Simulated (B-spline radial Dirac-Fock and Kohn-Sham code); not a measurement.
Auger decay of the 2s hole in Th²⁺

System: Th²⁺, 1s2 2s2 2p6 3s2 3p6 3d10 4s2 4p6 4d10 4f14 5s2 5p6 5d10 5f1 6s2 6p6 6d1.

Model: independent-particle rates on relativistic LDA orbitals of the hole state (multipoles up to L = 3, Coulomb Auger matrix elements, transition energies from Dirac-Fock). Program: a B-spline atomic structure program. Kinetic energies are configuration averages from the vacuum level; the two-hole energies are estimated from single-hole states.

| transition | kinetic energy (eV) | width (meV) | share (%) |
| --- | --- | --- | --- |
| L1-L2N6 | 380.9 | 203 | 1.5 |
| L1-L2N7 | 390.9 | 271 | 2.0 |
| L1-L3M4 | 533.5 | 3440 | 25.7 |
| L1-L3M5 | 702.8 | 4260 | 31.8 |
| L1-L3N1 | 2771.0 | 252 | 1.9 |
| L1-L3N3 | 3138.1 | 126 | 0.9 |
| L1-L3N4 | 3391.2 | 500 | 3.7 |
| L1-L3N5 | 3431.6 | 595 | 4.4 |
| L1-L3N6 | 3773.0 | 351 | 2.6 |
| L1-L3N7 | 3783.1 | 426 | 3.2 |
| L1-L3O5 | 4051.2 | 104 | 0.8 |
| L1-M1M2 | 10353.1 | 161 | 1.2 |
| L1-M1M3 | 11143.4 | 239 | 1.8 |
| L1-M1M4 | 11686.9 | 179 | 1.3 |
| L1-M1M5 | 11847.3 | 217 | 1.6 |
| L1-M4M5 | 13534.9 | 298 | 2.2 |

Coster-Kronig rates are the weakest part of this model and often come out 1.5 to 2.5 times too large. The listed channels hold 87 % of the non-radiative rate. Summed by principal shells, of 13.4 eV in all: LLM 57.4 %, LLN 21.8 %, LMM 10.4 %, LMN 4.5 %, LLO 3.9 %, LMO 0.8 %.

Values without a named source are computed, but for edge energies of neutral atoms, which are taken from tables.
